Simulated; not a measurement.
Input (B3LYP/def2-TZVPD):

Input:
```yaml
crystal:
  periodic: [false, false, false]
  atoms:
    - {symbol: Si, position_ang: [2.02469110, -0.20816745, -0.01746330]}
    - {symbol: C, position_ang: [0.19566110, -0.00777242, -0.00798809]}
    - {symbol: C, position_ang: [-0.66684423, -0.91814373, 0.50935908]}
    - {symbol: C, position_ang: [-2.06339457, -0.37260846, 0.31625216]}
    - {symbol: C, position_ang: [-1.94419338, 0.98777678, -0.38536245]}
    - {symbol: C, position_ang: [-0.59087908, 1.12949085, -0.54038112]}
    - {symbol: H, position_ang: [2.61647826, -0.19054330, -1.39062220]}
    - {symbol: H, position_ang: [2.74484424, 0.88173342, 0.71026163]}
    - {symbol: H, position_ang: [2.48007168, -1.48650494, 0.60716721]}
    - {symbol: H, position_ang: [-0.39752232, -1.86105446, 0.97415843]}
    - {symbol: H, position_ang: [-2.59088845, -0.26512120, 1.27539645]}
    - {symbol: H, position_ang: [-2.68578755, -1.05783975, -0.27775636]}
    - {symbol: H, position_ang: [-0.09497030, 1.98121642, -1.00539651]}
basis:
  gaussian:
    orbitals: def2-TZVPD
hamiltonian:
  xc: {name: B3LYP}
total_charge: -1
output: {forces: true}
```

End of the output:

```
Total energy: -13177.38391575 eV, -484.2599269522 hartree
Atom 0 at     2.024691    -0.208167    -0.017463 Å, force     0.090796     0.006662    -0.008948 eV/Å
Atom 1 at     0.195661    -0.007772    -0.007988 Å, force    -0.032698     0.001437     0.001264 eV/Å
Atom 2 at    -0.666844    -0.918144     0.509359 Å, force    -0.029266     0.052616    -0.025067 eV/Å
Atom 3 at    -2.063395    -0.372608     0.316252 Å, force    -0.056809     0.000937     0.002993 eV/Å
Atom 4 at    -1.944193     0.987777    -0.385362 Å, force     0.100462    -0.104818     0.047360 eV/Å
Atom 5 at    -0.590879     1.129491    -0.540381 Å, force    -0.000922     0.059262    -0.030191 eV/Å
Atom 6 at     2.616478    -0.190543    -1.390622 Å, force     0.000727    -0.002753    -0.004853 eV/Å
Atom 7 at     2.744844     0.881733     0.710262 Å, force     0.001328     0.002264     0.004977 eV/Å
Atom 8 at     2.480072    -1.486505     0.607167 Å, force    -0.006990    -0.003501     0.002214 eV/Å
Atom 9 at    -0.397522    -1.861054     0.974158 Å, force    -0.017296    -0.009555     0.005934 eV/Å
Atom 10 at    -2.590888    -0.265121     1.275396 Å, force    -0.014562    -0.002670     0.000558 eV/Å
Atom 11 at    -2.685788    -1.057840    -0.277756 Å, force    -0.014398    -0.001302     0.003238 eV/Å
Atom 12 at    -0.094970     1.981216    -1.005397 Å, force    -0.020372     0.001419     0.000520 eV/Å
Dipole moment:     1.018541    -0.788901     0.340416 e Å
```
